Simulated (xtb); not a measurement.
C$_{2}$H$_{6}$Be, triplet, at a GFN2-xTB geometry (such geometries of metal compounds can be far from the true shape) (a higher spin typed on purpose: for a closed-shell molecule this is an excited state). Base run: GFN1-xTB run with xtb.

Geometry (Å):
```xyz
9

Be    -0.5915     0.7090    -0.6334
C      1.1344     0.0072    -0.7354
H      1.2898    -0.9839    -0.3376
H      1.7682     0.7126    -0.2164
H      1.3600     0.0162    -1.7934
C     -0.9478    -0.2332     0.9365
H     -1.2431    -1.2332     0.6522
H     -1.7892     0.2892     1.3721
H     -0.1393    -0.2810     1.6500
```
Charge 0, spin multiplicity 3.
All else is at xtb's defaults.
Base energy -8.06270 Eh.

The base run was repeated with changes; each row names its change, and settings that it needs were set with it.

```csv
change,ΔE vs base (kcal/mol),SCF cycles,dipole (D)
base,0.000,9,1.07
charge = 1; multiplicity = 4,348.4,8,-
charge = 1; multiplicity = 2,267.7,9,-
charge = 0; multiplicity = 5,162.5,9,4.13
charge = -1; multiplicity = 2,-158.3,9,-
charge = 0; multiplicity = 1,-42.18,8,4.11
charge = 0; multiplicity = 7,405.8,19,4.29
charge = 2; multiplicity = 3,772.7,9,-
```

All states are at the same geometry, so the differences are vertical. In GFN-xTB differences between charges lack an empirical shift and aren't ionisation energies, and spin states lack spin polarisation.
